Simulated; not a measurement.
Ideal-gas functions of Cl3GeH2N (`[NH2][Ge]([Cl])([Cl])[Cl]`) at 800 K and 1 bar, from a frequency run at PBE0-D4/def2-TZVP.

Molar mass 194.99 g/mol, point group Cs (symmetry number 1), electronic degeneracy 1, moments of inertia 308.429, 319.496, 424.689 u Å². Harmonic wavenumbers (cm⁻¹, unscaled): 96, 128, 167, 175, 203, 224, 409, 440, 458, 541, 743, 916, 1569, 3557, 3658.

Use S(trans) = R[1.5 ln M + 2.5 ln T − 1.1517]; rotational temperatures θ = 24.2544 K / I; S(rot) = R[ln(√π/σ · √(T³/θAθBθC)) + 1.5]; for each mode x = 1.438777 ν̃/T, S = R[x/(eˣ − 1) − ln(1 − e⁻ˣ)] and H = RT x/(eˣ − 1); 1 cm⁻¹ = 0.0119627 kJ/mol; R = 8.31446 J/(mol·K).

Task: By hand: the entropy, in J/(mol·K).

Result: Translation 195.1. Rotation: θ = 0.0786, 0.0759, 0.0571 K, giving 133.8. Vibration, mode by mode: 22.93, 20.54, 18.35, 17.96, 16.74, 15.93, 11.05, 10.47, 10.16, 8.86, 6.50, 5.04, 1.99, 0.10, 0.09, in all 166.7. Electronic 0.0. Sum 495.6 J/(mol·K).

Task: By hand: H − E and G − E in kJ/mol, counted from the electronic energy.

Result: Zero-point energy ½ × 13284 × 0.0119627 = 79.5; thermal vibration 58.5; translation, rotation and pV give 4 RT = 26.6. H − E = 164.6 kJ/mol, and G − E = 164.6 − 800 × 495.6/1000 = -231.9 kJ/mol.

Vibration gives 34 % of the entropy, 43.5 J/(mol·K) of it from the modes under 150 cm⁻¹: soft modes count most, and the harmonic formula is weakest for them. The sum counts one conformer and one mirror image; others add a mixing term.

Wall-clock times of runs on this molecule (7 atoms): PBE0-D4/def2-TZVP relaxation, 24 s; PBE0-D4/def2-TZVP vibrational analysis, 2.1 min. They ran on 4 threads of Arm Neoverse V2. The hosts were shared, so the times are rough. The program was a development build.
